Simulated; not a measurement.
Reactions of CH₇FGeSi, SMILES `[CH3][GeH]([F])[SiH3]`.

Isolated molecules relaxed with PBE0-D4/def2-TZVP; ΔE leaves out vibrations. CCSD(T)/CBS is the MP2 limit (def2-TZVPP, def2-QZVPP) plus CCSD(T) − MP2 in def2-TZVPP, frozen cores. This one scheme is used for every species. DFT in def2-TZVPP. For Br, Ge, Mg, Se outer-core shells are correlated without core-valence functions, which leaves a few kJ/mol of doubt a bond. Scalar relativity is left out up to krypton. Each species was taken in one conformer, which may not be the lowest.

| reaction | CCSD(T)/CBS(def2) (kJ/mol) |
| --- | --- |
| `[CH3][GeH]([F])[SiH3]` → `F[CH]([SiH3])[GeH3]` | 204 |
| `[CH3][GeH]([F])[SiH3]` + `F[SiH2][AlH][GeH3]` → `[SiH3][AlH][GeH3]` + `[CH3][GeH]([F])[SiH2]F` | -2 |
| `[CH3][GeH]([F])[SiH3]` + HCl → `[CH3][GeH]([F])[Cl]` + SiH₄ | ? |
| `[CH3][GeH]([F])[SiH3]` + `[BH2][AlH2]` → `[F][GeH]([AlH2])[SiH3]` + `BC` | -64 |
| `[CH3][GeH]([F])[SiH3]` → `[CH3][GeH2][F]` + `[SiH2]` | ? |
| `[CH3][GeH]([F])[SiH3]` + `BBO` → `[OH][GeH]([F])[SiH3]` + `BBC` | 77 |
| `[CH3][GeH]([F])[SiH3]` + `N[SiH2][SeH]` → `N[SiH2][Se][SiH3]` + `[CH3][GeH2][F]` | ? |
| `[CH3][GeH]([F])[SiH3]` + `C[O][Mg][Br]` → `C[O][GeH]([CH3])[SiH3]` + `[F][Mg][Br]` | -26 |
| `[CH3][GeH]([F])[SiH3]` + HBr → `[CH3][GeH]([F])[Br]` + SiH₄ | -81 |
| `[CH3][GeH]([F])[SiH3]` + NH₃ → `[CH3][GeH]([NH2])[F]` + SiH₄ | -15 |

Task: Fill in the missing values. (Best estimate.)

Result: The calculation gave: `[CH3][GeH]([F])[SiH3]` + HCl → `[CH3][GeH]([F])[Cl]` + SiH₄: -73.9 kJ/mol; `[CH3][GeH]([F])[SiH3]` → `[CH3][GeH2][F]` + `[SiH2]`: +248.4 kJ/mol; `[CH3][GeH]([F])[SiH3]` + `N[SiH2][SeH]` → `N[SiH2][Se][SiH3]` + `[CH3][GeH2][F]`: -55.5 kJ/mol.

Largest T1 diagnostic: 0.014, for `[SiH2]`.

Wall times of runs on species here (2 to 15 atoms): PBE0-D4/def2-TZVPP single point (25 runs), 0.2 to 13 s each on 2 to 4 threads; PBE0-D4/def2-TZVP vibrational analysis (20 runs), 0.9 s to 7.1 min each on 2 to 4 threads, plus one NVIDIA H100 GPU for one of the runs. They ran on various AMD EPYC, Arm Neoverse and Intel Xeon processors (where recorded). Some hosts and some GPUs were shared with other jobs. The program was a development build.
